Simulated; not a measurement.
The numbers below are computed, except where a source is named.
Question: No21+, configuration [Hg] 5f1. Code: a radial shooting solver on a logarithmic mesh with Libxc functionals. Model: Dirac Kohn-Sham, PBE, spin-unpolarised, spherical densities, point nucleus; open shells are shared between the two j in proportion to 2j + 1. Some entries of the table are withheld. Estimate them.

orbital,occ.,eigenvalue (hartree),<r^2> (bohr^2)
1s1/2,2,-5530.785,0.0001916
2s1/2,2,-1090.699,0.002774
2p1/2,2,-1054.801,0.001864
2p3/2,4,-815.9659,0.003020
3s1/2,2,-297.6292,0.01808
3p1/2,2,-281.4991,0.01607
3p3/2,4,-224.9568,0.02208
3d3/2,4,-200.8637,0.01635
3d5/2,6,-190.2078,0.01791
4s1/2,2,-93.32779,0.08192
4p1/2,2,-85.88601,(1)
4p3/2,4,-70.31473,(2)
4d3/2,4,-58.95490,0.1022
4d5/2,6,-56.22305,0.1097
4f5/2,6,-41.30112,0.09735
4f7/2,8,-40.52741,0.1007
5s1/2,2,-34.90930,0.3201
5p1/2,2,-31.75907,(3)
5p3/2,4,-27.37601,(4)
5d3/2,4,-22.72901,0.4797
5d5/2,6,-22.02040,0.5086
6s1/2,2,-17.09800,1.060
5f5/2,0.428571,-16.45040,0.6288
5f7/2,0.571429,-16.28508,0.6437

Answer: 
(1) 4p1/2 <r^2> (bohr^2): 0.08071
(2) 4p3/2 <r^2> (bohr^2): 0.1058
(3) 5p1/2 <r^2> (bohr^2): 0.3365
(4) 5p3/2 <r^2> (bohr^2): 0.4277

The run behind this took 0.21 s (wall time) on one thread (processor not recorded).
